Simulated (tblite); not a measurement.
Species: C₅H₁₆OPSi (charge +1).
SMILES with atom numbers: `[CH3:1][CH:2]([CH3:3])[P@H+:4]([CH2:5][OH:6])[CH2:7][SiH3:8]` (hydrogens: H9, H10, H11 on C1; H12 on C2; H13, H14, H15 on C3; H16 on P4; H17, H18 on C5; H19 on O6; H20, H21 on C7; H22, H23, H24 on Si8)

The geometry is computed with GFN2-xTB (gas phase).

**Question.** Give the optimised bond lengths and angles.

**Answer.** 
```tsv
bond	length (bohr)
C1–C2	2.884
C2–C3	2.884
C2–P4	3.478
P4–C5	3.456
C5–O6	2.656
P4–C7	3.369
C7–Si8	3.698
C1–H9, C1–H10, C1–H11	2.057
C2–H12	2.075
C3–H13, C3–H14, C3–H15	2.057
P4–H16	2.607
C5–H17	2.077
C5–H18	2.077
O6–H19	1.825
C7–H20	2.063
C7–H21	2.062
Si8–H22, Si8–H23, Si8–H24	2.757
```

Bonds in one row agree within 0.02 bohr and their mean is given. A selection of angles:
```tsv
angle	degrees
C1–C2–C3	112.5
C1–C2–P4	110.2
C3–C2–P4	109.3
C2–P4–C5	112.1
C2–P4–C7	116.7
C5–P4–C7	109.0
P4–C5–O6	99.4
P4–C7–Si8	114.6
H19–O6–C5	111.7
```

Dihedral angles: C1–C2–P4–C5 64° (synclinal); C2–P4–C5–O6 162° (antiperiplanar); C2–P4–C7–Si8 178° (antiperiplanar); H19–O6–C5–P4 180° (antiperiplanar).

Si8 (SiH3 silicon) is distorted tetrahedral (angles from 102.2° to 115.1°). P4 (phosphonium phosphorus) is distorted tetrahedral (angles from 102.1° to 116.7°). Of the pairs four or more bonds apart, O6···Si8 is among the closest relative to their van der Waals radii: 2.92 Å, 81 % of the sum of Bondi's values. The 3 C–P bonds span 1.783 Å (P4–C7, drawn single) to 1.841 Å (C2–P4, drawn single), a spread of 0.058 Å.

Point group: C1 (no symmetry element, even within 0.4 Å). Its GFN2-xTB frequencies are all real (lowest 42 cm⁻¹). Torsions: C1–C2–P4–C5 64°, C2–P4–C5–O6 162°, P4–C5–O6–H 180°, C2–P4–C7–Si8 178°. 3 starts were optimised and ended at 0.00, 0.03 and 2.36 kcal/mol (GFN2-xTB); the lowest of these is shown.

One conformer stands for the species.
